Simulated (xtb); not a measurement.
HSe, charge -1, quintet, at a GFN2-xTB geometry of the parent state (a state made from the parent by changing its charge; the spin is typed, not shown lowest); xtb with GFN1-xTB.

xtb was given this input:
```
$ xtb mol.xyz --gfn 1 --chrg -1 --uhf 4 --json

# file mol.xyz
2

Se    -0.00000000    -0.00000000    -0.03928507
H      0.00000000     0.00000000     1.33569224
```

The log (banner, timings and long lists left out):

```
   ID    Z sym.   atoms
    1   34 Se     1
    2    1 H      2

           -------------------------------------------------
          |                Calculation Setup                |
           -------------------------------------------------

           -------------------------------------------------
          |                 G F N 1 - x T B                 |
           -------------------------------------------------

          ...................................................
          :                      SETUP                      :
          :.................................................:
          :  # basis functions                  12          :
          :  # atomic orbitals                  11          :
          :  # shells                            5          :
          :  # electrons                         8          :
          :  # halogen bonds                     0          :
          :  max. iterations                   250          :
          :  Hamiltonian                  GFN1-xTB          :
          :  restarted?                      false          :
          :  GBSA solvation                  false          :
          :  PC potential                    false          :
          :  electronic temp.          300.0000000     K    :
          :  accuracy                    1.0000000          :
          :  -> integral cutoff          0.2500000E+02      :
          :  -> integral neglect         0.1000000E-07      :
          :  -> SCF convergence          0.1000000E-05 Eh   :
          :  -> wf. convergence          0.2000000E-04 e    :
          :  Broyden damping             0.4000000          :
          :  net charge                         -1          :
          :  unpaired electrons                  4          :
          ...................................................

 iter      E             dE          RMSdq      gap      omega  full diag
   1     -3.3351840 -0.333518E+01  0.134E+01    2.85       0.0  T
   2     -3.3978455 -0.626615E-01  0.732E+00    1.08       1.0  T
   3     -3.3243311  0.735144E-01  0.104E+01    0.00       1.0  T
   4     -3.3211119  0.321918E-02  0.105E+01    0.00       1.0  T
   5     -3.3614960 -0.403840E-01  0.677E+00    0.00       1.0  T
   6     -3.3904594 -0.289634E-01  0.680E+00    1.47       1.0  T
   7     -3.3965120 -0.605262E-02  0.547E+00    1.15       1.0  T
   8     -3.3677141  0.287979E-01  0.754E+00    0.00       1.0  T
[...]
 238     -3.3738727  0.424861E-01  0.663E+00    0.00       1.0  T
 239     -3.4049829 -0.311102E-01  0.421E+00    0.60       1.0  T
 240     -3.4250601 -0.200772E-01  0.123E+00    0.11       1.0  T
 241     -3.3993309  0.257292E-01  0.460E+00    0.00       1.0  T
 242     -3.4063794 -0.704849E-02  0.396E+00    0.49       1.0  T
 243     -3.4208361 -0.144567E-01  0.215E+00    0.04       1.0  T
 244     -3.4094795  0.113566E-01  0.346E+00    0.29       1.0  T
 245     -3.3757521  0.337274E-01  0.647E+00    0.00       1.0  T
 246     -3.4048796 -0.291275E-01  0.423E+00    0.60       1.0  T
 247     -3.4219239 -0.170444E-01  0.187E+00    0.13       1.0  T
 248     -3.3826395  0.392844E-01  0.595E+00    0.00       1.0  T
 249     -3.4051723 -0.225327E-01  0.418E+00    0.58       1.0  T
 250     -3.4238426 -0.186704E-01  0.151E+00    0.12       1.0  T

   *** convergence criteria cannot be satisfied within 250 iterations ***

         #    Occupation            Energy/Eh            Energy/eV
      -------------------------------------------------------------
         1        2.0000           -0.4361902             -11.8693
         2        2.0000           -0.1018920              -2.7726
         3        1.0000           -0.0141135              -0.3840
         4        1.0000           -0.0141135              -0.3840
         5        1.0000            0.2576939               7.0122
         6        0.8221            0.3463776               9.4254 (HOMO)
         7        0.0445            0.3507459               9.5443 (LUMO)
         8        0.0445            0.3507459               9.5443
         9        0.0445            0.3507459               9.5443
        10        0.0445            0.3507459               9.5443
        11                          1.1247640              30.6064
      -------------------------------------------------------------
                  HL-Gap            0.0043683 Eh            0.1189 eV
ERROR STOP

Error termination. Backtrace:
             Fermi-level            0.1449145 Eh            3.9433 eV

########################################################################
[ERROR] Program stopped due to fatal error
-3- Single point calculation terminated
-2- xtb_calculator_singlepoint: Electronic structure method terminated
-1- scf: Self consistent charge iterator did not converge
########################################################################

abnormal termination of xtb
```

The run did not converge; its last values are not results.
